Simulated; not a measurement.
CF₃, charge +1, singlet, geometry from GFN2-xTB (a state made from the parent by changing its charge); CASSCF(2,3)/6-31G.

Here is a job for the program.
Input:
```yaml
crystal:
  periodic: [false, false, false]
  atoms:
    - {symbol: F, position_ang: [-0.61536244, 1.07317178, 0.02043593]}
    - {symbol: C, position_ang: [-0.00000000, 0.00000000, -0.00000000]}
    - {symbol: F, position_ang: [-0.62174530, -1.06898190, -0.03868762]}
    - {symbol: F, position_ang: [1.23710774, -0.00418989, 0.01825170]}
basis:
  gaussian:
    orbitals: 6-31G
hamiltonian:
  xc: hf
total_charge: 1
magnetization: {spin_polarized: false}
correlation: {active_space: {window: {electrons: 2, orbitals: 3}}}
```

It wrote (shortened):

```
Functional definition: HF
352 factors; integrals over basis functions are off by at most 1.8e-4 eV
mean field evaluation 1: about -9127.8240 eV, gradient 5.1e1 eV
mean field evaluation 2: about -9127.8348 eV, gradient 5.1e1 eV
mean field evaluation 4: about -9132.9221 eV, gradient 2.1e0 eV
mean field evaluation 8: about -9132.9384 eV, gradient 7.6e-5 eV
mean field -9132.93837608 eV, -335.6292947929 hartree, gradient 9.9e-7 eV, S^2 0.000000; 0 other end points of the search recorded, 0 dependent functions left out
reference -9132.93837608 eV, -335.6292947929 hartree; 16, 16 occupied and 20, 20 virtual orbitals, 352 factors
state -9133.57295375 eV, -335.6526150923 hartree
Total energy: -9133.57295375 eV, -335.6526150923 hartree
```
